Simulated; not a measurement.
The numbers below are computed, except where a source is named.
In, 49 electrons, occupied as [Kr] 4d10 5s2 5p1.

Level of theory: Dirac Kohn-Sham, PBE, spin-unpolarised, spherical densities, finite nucleus; open shells are shared between the two j in proportion to 2j + 1; Fermi nuclear charge, rms radius 4.6156 fm (a radial shooting solver on a logarithmic mesh with Libxc functionals).

Energy parts (eV):
| part | energy |
|---|---|
| total | -160086.550 |
| kinetic | 168205.155 |
| electron-nucleus | -388484.011 |
| Hartree | 64543.865 |
| exchange-correlation | -4351.559 |

Orbitals (lengths in bohr, moments of r in powers of bohr):
orbital,occ.,eigenvalue (eV),<1/r>,<r^2>
1s1/2,2,-27735.15,51.86,0.001195
2s1/2,2,-4151.622,12.00,0.01941
2p1/2,2,-3871.669,11.98,0.01446
2p3/2,4,-3660.795,11.19,0.01577
3s1/2,2,-787.8476,4.227,0.1389
3p1/2,2,-674.8610,4.135,0.1339
3p3/2,4,-636.7713,3.942,0.1426
3d3/2,4,-436.9464,3.785,0.1235
3d5/2,6,-429.1428,3.735,0.1261
4s1/2,2,-119.5669,1.643,0.8147
4p1/2,2,-82.6769,1.523,0.9297
4p3/2,4,-76.0292,1.461,0.9938
4d3/2,4,-19.1306,1.148,1.654
4d5/2,6,-18.2712,1.130,1.704
5s1/2,2,-8.2068,0.4939,7.837
5p1/2,0.333333,-2.7260,0.3566,15.54
5p3/2,0.666667,-2.4270,0.3379,17.23

The highest occupied level is 5p3/2 at -2.427 eV. For comparison, the ionisation energy in NIST's Atomic Spectra Database is 5.786 eV (measured). In exact Kohn-Sham theory the highest level is minus the ionisation energy, but local and semilocal functionals leave it too shallow, through self-interaction and a potential that decays too fast; potentials with the right tail come closer. The electron density at the nucleus is 1.748e+05 e/bohr^3. The density falls to 0.001 e/bohr^3 at r = 4.63 bohr. Summed over all electrons, <r^2> = 59.15 bohr^2, which gives a Langevin (diamagnetic) susceptibility term of -46.8 x 10^-6 cm^3/mol.

Beside tabulated values, note that spin-unpolarised runs miss the spin-polarisation part of the exchange energy of open shells.

Cost: the calculation behind this needed 0.13 s on one thread (processor not recorded).
